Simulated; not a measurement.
Cost and result up the ladder for CdMe(vinyl) (C₃H₆Cd) (10 atoms). Total charge 0; singlet. Geometry: PBE-D4/def2-SVP.

Cartesian coordinates in Å:
```
Cd 0.515 -0.107 -0.186
C 2.004 -1.615 -0.171
H 1.609 -2.559 -0.598
H 2.346 -1.818 0.864
H 2.882 -1.303 -0.772
C -0.977 1.385 -0.190
C -2.178 1.259 0.413
H -0.783 2.341 -0.715
H -2.482 0.352 0.965
H -2.937 2.065 0.389
```

The program on 4 threads of Arm Neoverse V1 on a shared host. Times are rough, and most runs start from the orbitals of an earlier one. ωB97M-V/def2-TZVP serves as the yardstick here, not as an exact answer. Differences are given only for rows in sets of like size (and for xTB, whose basis is part of the method), since another set adds its own error. Binding counts from free atoms at the same level (Cd singlet, C triplet, H doublet; other spins of the atoms weren't run), without zero-point energy or a counterpoise term.

In the def2 sets Cd takes a core potential; there is no spin–orbit coupling. HSE06 is defined as in plane-wave codes, on full-range PBE exchange. Correlated methods freeze 3 core orbitals; core or outer-core shells of Cd are correlated, in sets that lack core-valence functions.

Correlated methods converge slowly with the basis.

```tsv
level	functions	wall time	binding energy per atom (eV)	difference from ωB97M-V/def2-TZVP (eV)
PBE-D4/def2-SVP	103	0.8 s	3.71	–
PBE0-D4/def2-SVP	103	0.9 s	3.66	–
PBE-D4/def2-TZVP	169	1.2 s	3.69	0.06
BLYP-D4/def2-TZVP	169	1.2 s	3.59	-0.04
PBE0-D4/def2-TZVP	169	1.6 s	3.63	0.01
PBE-D4/def2-TZVPD	205	1.7 s	3.69	0.06
HSE06-D4/def2-TZVP	169	1.7 s	3.64	0.01
r2SCAN0-D4/def2-TZVP	169	2.7 s	3.58	-0.04
r2SCAN-D4/def2-TZVP (with forces)	169	3 s	3.63	0.00
r2SCAN-D4/def2-TZVPD	205	3.6 s	3.63	0.00
ωB97X-V/def2-TZVP	169	5 s	3.62	0.00
B97M-V/def2-TZVP	169	5.5 s	3.59	-0.03
ωB97M-V/def2-TZVP	169	5.5 s	3.63	0.00
CCSD(T)/def2-TZVP	169	60 s	3.51	-0.12
```
